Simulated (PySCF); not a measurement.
Orbital gap (eV) of eight silicon and germanium compounds: PBE beside PBE0, computed with PySCF for isolated molecules in the bases named; differences from unrounded values. The eight are the first of their class met in an unordered collection, after screening for sound electronic states; none was chosen by its value. Each molecule has one DFT geometry for both levels.

| molecule | basis | PBE0 | PBE | difference |
|---|---|---|---|---|
| F2H5NSi2, SMILES N[SiH2][SiH](F)F | def2-TZVP | 6.64 | 4.51 | -2.13 |
| Si(F)(Br)(OH)2 (BrFH2O2Si), SMILES O[Si](O)(F)Br | def2-TZVP | 8.83 | 6.49 | -2.33 |
| C₄H₅ClSi, SMILES C#C/C=C\[SiH2]Cl | def2-TZVP | 5.76 | 3.84 | -1.91 |
| C3H5ClOSi, SMILES [Si@@H]1(Cl)C=COC1 | def2-TZVP | 6.69 | 4.56 | -2.13 |
| Si(F)2(Br)(NH2) (BrF2H2NSi), SMILES F[Si](N)(F)Br | def2-TZVP | 8.53 | 6.14 | -2.38 |
| Si(H)(F)(vinyl)(OH) (C₂H₅FOSi), SMILES C=C[SiH](O)F | def2-TZVP | 7.45 | 5.31 | -2.14 |
| C3H10ClNSi, SMILES Cl[SiH2][C@H](C)NC | def2-TZVP | 7.11 | 4.87 | -2.23 |
| CH5ClFNOSi, SMILES CO[Si](N)(F)Cl | def2-TZVP | 8.85 | 6.41 | -2.44 |

PBE lies below PBE0 in 8 and above it in 0 of the eight; the mean signed difference is -2.21 and the largest -2.44 eV.
